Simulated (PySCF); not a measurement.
What settings do to a single point of [Pb(CN)3]+

The sound run of [Pb(CN)3]+ (singlet) uses PySCF 2.14.0, RKS r2SCAN, Pb def2-SVP with ECP60, C def2-SVP, N def2-SVP; non-relativistic Hamiltonian with scalar-relativistic core potentials where named; density fitting; no spin-orbit coupling, grid (50, 194), threshold 1e-8 Eh and 55 cycles, at the relaxed geometry:

```xyz
7

Pb    0.5401    0.0000    0.0000
C    -0.5308    0.0000    1.8438
N    -1.1213    0.0000    2.8517
C    -0.5308    0.0000   -1.8438
N    -1.1213    0.0000   -2.8517
C     2.6722    0.0000    0.0000
N     3.8403    0.0000    0.0000
```

There Pb1 has a Mulliken charge of 1.20 e and the dipole about the centre of mass is 0.02 D. Each run below changes one thing and starts from free metal ions and neutral atoms unless it says otherwise; with 55 cycles, smearing, a level shift and second-order steps follow where DIIS fails, and their cycles count. Energy shifts count from the sound run.

```
                change    outcome  cycles  energy shift (eV)  largest force component (eV/Å)  charge on Pb1 (e)  dipole about the centre of mass (D)
all coordinates × 0.94  converged      10               1.39                           10.21               1.05                                 0.02
       threshold 1e-05  converged       9             0.0000                            0.00               1.20                                 0.03
```

One further run converged with energy shift (eV) 0.0139, largest force component (eV/Å) 0.02, charge on Pb1 (e) 1.20, dipole about the centre of mass (D) 0.02. Which change was it?
A. grid (99, 590)
B. spin (2S) set to 8, limit 61 cycles
C. C4 put 0.8 Å from Pb1, limit 72 cycles

A.

And the other changes listed?


```json
{"change": "spin (2S) set to 8, limit 61 cycles", "outcome": "not converged", "cycles": "61", "energy shift (eV)": "–", "largest force component (eV/Å)": "–", "charge on Pb1 (e)": "–", "dipole about the centre of mass (D)": "–"}
{"change": "C4 put 0.8 Å from Pb1, limit 72 cycles", "outcome": "converged", "cycles": "31", "energy shift (eV)": "200.67", "largest force component (eV/Å)": "792.45", "charge on Pb1 (e)": "1.24", "dipole about the centre of mass (D)": "2.28"}
```

Unsound on purpose, so not properties of the compound: C4 put 0.8 Å from Pb1, limit 72 cycles.

Forces carry noise of the integration grid, about 0.01 to 0.03 eV/Å.

No frequency check is given that shows the relaxed geometry to be a minimum.

Timing: 7 timed runs behind this (inputs of 7 atoms; 1 unconverged or failed) lasted 5 to 85 s of wall time each (median 16 s), on 2 threads of Arm Neoverse V2. The hosts were shared with other jobs, which can slow a run.
